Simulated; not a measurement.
Computed with an electronic-structure code on PBE0-D4/def2-TZVP structures; ΔE is electronic, products minus reactants. CCSD(T)/CBS is the MP2 limit (def2-TZVPP, def2-QZVPP) plus CCSD(T) − MP2 in def2-TZVPP, frozen cores. For Ge outer-core shells are correlated without core-valence functions, which leaves a few kJ/mol of doubt a bond. Scalar relativity is left out up to krypton. Each species was taken in one conformer, which may not be the lowest.

`N[SiH2][CH2][GeH3]` + `O=C[SiH](O)S` → `N[SiH2][SiH](O)S` + `O=C[CH2][GeH3]`  (redistribution)

```csv
level,ΔE (kcal/mol)
SCS-MP2/def2-QZVPP,3.4
HF/CBS(def2),2.4
```

(1) What does CCSD(T)/CBS give? (Best estimate.)

Largest T1 diagnostic among the species: 0.014.

## Answers

(1) The program gave: +2.8 kcal/mol. The listed levels differ from it by 0.6, -0.4 kcal/mol.

From PBE to PBE0 (25 % exact exchange), in def2-TZVPP and without D4, ΔE moves by +0.8 kcal/mol.

CCSD(T)/CBS has its own doubt, a few kJ/mol and more with outer-core shells, so smaller differences from it don't rank the levels.

Wall-clock times of runs on species here (9 to 13 atoms): PBE0-D4/def2-TZVPP single point (4 runs), 2 to 4.1 s each; CCSD(T)/def2-TZVPP single point (4 runs), 59 s to 3.9 min each. They ran on 4 threads of Arm Neoverse V2 or Intel Xeon Platinum 8488C. The hosts were shared, and the program was a development build.
